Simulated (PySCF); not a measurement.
PySCF was given this input:
```python
from pyscf import gto, scf

mol = gto.Mole()
mol.atom = '''
    F     2.564853    0.598062   -1.460759
    C     1.420830    0.475698   -0.855755
    C     0.819680   -0.515782   -0.238937
    F     1.398897   -1.744469   -0.129173
    C    -0.497094   -0.431618    0.384888
    F    -0.941407   -1.550402    0.965212
    C    -1.261903    0.664850    0.409497
    F    -2.450535    0.758715    0.966846
    F    -0.892816    1.809328   -0.141922
'''
mol.basis = 'pcseg-1'
mol.charge = 1
mol.spin = 2
mol.verbose = 4
mol.build()

mf = scf.ROHF(mol)
mf = mf.density_fit(auxbasis='def2-universal-jkfit')
mf.kernel()
```

Question: What is the computed total energy (DF-HF/pcseg-1 (PySCF))?

Answer: -647.9401 Eh

Question: What is the computed Mulliken (on the basis functions themselves) charges in atom order (DF-HF/pcseg-1)?

Answer: F1 -0.22, C2 0.60, C3 0.52, F4 -0.29, C5 0.23, F6 -0.31, C7 0.99, F8 -0.24, F9 -0.28

These values belong to the state on which the SCF converged, which isn't shown to be the lowest.
